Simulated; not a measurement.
`[CH3][GeH2][C]#CF` + H₂Se → `FC#C[SeH]` + `[CH3][GeH3]`  (substitution at a C–Ge bond)

Calculated with an electronic-structure code (gas phase, PBE0-D4/def2-TZVP geometries, no zero-point term in ΔE). CBS: MP2 limit from def2 TZ/QZ plus the TZ coupled-cluster correction, frozen cores. Functionals use def2-TZVPP. For Ge, Se outer-core shells are correlated without core-valence functions, which leaves a few kJ/mol of doubt a bond. Scalar relativity is left out up to krypton. Each species was taken in one conformer, which may not be the lowest.

| level | ΔE (kcal/mol) |
| --- | --- |
| LDA (SPW92) | 14.3 |
| B97M-V | 16.1 |
| CAM-B3LYP-D4 | 16.6 |
| MP2/def2-SVP | 17.8 |

Problem. What does CCSD(T)/CBS give? (Estimate.)

Solution. Computed: +18.1 kcal/mol. The listed levels differ from it by -3.8, -2.0, -1.5, -0.3 kcal/mol.

Largest T1 diagnostic among the species: 0.012.

Leaving LDA and LC-ωPBE aside and taking each functional with its dispersion term where it has one, the values, not all of them listed here, spread over 2.8 kcal/mol, from revPBE-D4 to BHLYP-D4. From PBE to PBE0 (25 % exact exchange), in def2-TZVPP and without D4, ΔE moves by +1.1 kcal/mol.

CCSD(T)/CBS has its own doubt, a few kJ/mol and more with outer-core shells, so smaller differences from it don't rank the levels.

Wall times of runs on species here (3 to 10 atoms): revPBE-D4/def2-TZVPP single point (4 runs), 0.45 to 2.2 s each; PBE0-D4/def2-TZVP vibrational analysis (4 runs), 4.5 to 84 s each. They ran on 2 to 4 threads of various AMD EPYC, Arm Neoverse and Intel Xeon processors (where recorded). Some hosts were shared, and the program was a development build.
